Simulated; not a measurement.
Species: Mo10+. Configuration: [Ar] 3d10 4s2 4p1 5s1 (not the ground configuration). Calculated with a radial shooting solver on a logarithmic mesh with Libxc functionals: scalar-relativistic Kohn-Sham, r2SCAN, spin-unpolarised, spherical densities, finite nucleus; meta-GGA in the generalised Kohn-Sham scheme; Fermi nuclear charge, rms radius 4.4091 fm.

Unscreened Slater integrals over Kohn-Sham orbitals (hartree). Empty in this configuration: 4d.

integral,value
"F0(5s,5s)",0.47308
"F0(5s,4p)",0.56625
"G1(5s,4p)",0.056868
"F0(5s,4s)",0.57251
"G0(5s,4s)",0.040169
"F0(5s,3d)",0.64014
"G2(5s,3d)",0.028240
"F0(5s,4d)",0.55362
"G2(5s,4d)",0.081204
"F0(4p,4p)",0.85165
"F2(4p,4p)",0.45316
"F0(4p,4s)",0.87524
"G1(4p,4s)",0.59997
"F0(4p,3d)",1.0867
"F2(4p,3d)",0.28215
"G1(4p,3d)",0.094121
"G3(4p,3d)",0.092049
"F0(4p,4d)",0.80457
"F2(4p,4d)",0.41714
"G1(4p,4d)",0.52848
"G3(4p,4d)",0.33242
"F0(4s,4s)",0.90155
"F0(4s,3d)",1.1360
"G2(4s,3d)",0.10310
"F0(4s,4d)",0.82387
"G2(4s,4d)",0.40501
"F0(3d,3d)",2.2228
"F2(3d,3d)",1.0993
"F4(3d,3d)",0.69947
"F0(3d,4d)",1.0043
"F2(3d,4d)",0.24286
"F4(3d,4d)",0.11504
"G0(3d,4d)",0.084810
"G2(3d,4d)",0.098617
"G4(3d,4d)",0.075132
"F0(4d,4d)",0.76591
"F2(4d,4d)",0.39678
"F4(4d,4d)",0.26846

Derived for the open shells (J is the average intra-shell exchange parameter used in DFT+U). 4p: J = F2/5 = 0.09063 hartree.

The run behind this took 0.07 s of wall time on one thread (processor not recorded).
